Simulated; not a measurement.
The numbers below are computed, except where a source is named.
Question: The mean radii <r> (bohr) of the occupied orbitals of an atom or ion are listed with their occupations. Code: a radial shooting solver on a logarithmic mesh with Libxc functionals. Model: Dirac Kohn-Sham, PBE, spin-unpolarised, spherical densities, finite nucleus; Fermi nuclear charge, rms radius of each element as measured or else 0.836 A^(1/3) + 0.57 fm.

orbital  occ.       <r>
1s1/2       2  0.009155
2s1/2       2   0.03748
2p1/2       2   0.02864
2p3/2       4   0.04281
3s1/2       2    0.1000
3p1/2       2   0.09192
3p3/2       4    0.1172
3d3/2       4   0.09964
3d5/2       6    0.1063
4s1/2       2    0.2148
4p1/2       2    0.2096
4p3/2       4    0.2552
4d3/2       4    0.2462
4d5/2       6    0.2579
4f5/2       6    0.2368
4f7/2       8    0.2423
5s1/2       2    0.4225
5p1/2       2    0.4271
5p3/2       4    0.5146
5d3/2       4    0.5396
5d5/2       6    0.5646
6s1/2       2    0.8447
6p1/2       2    0.8906
5f5/2       6    0.6346
5f7/2       8    0.6494
6p3/2       4     1.108
6d3/2       4     1.358
6d5/2       6     1.448
7s1/2       2     1.939
7p1/2       2     2.240
6f5/2       2     10.16

Name the element and its charge. Open shells, if any, fill j = l - 1/2 first.

Answer: Z = 116, livermorium, charge 0: Lv in [Rn] 5f14 6d10 7s2 7p2 6f2. The 1s radius gives Z: for a bare nucleus <r> = (2 gamma + 1)/(2Z) with gamma = sqrt(1 - (Z/c)^2), 0.0089 bohr for Z = 116, and screening makes it slightly larger (0.009155 here). The occupations add up to 116, and the charge is Z minus that.

Timing: the calculation behind this took 0.3 s on one thread (processor not recorded).
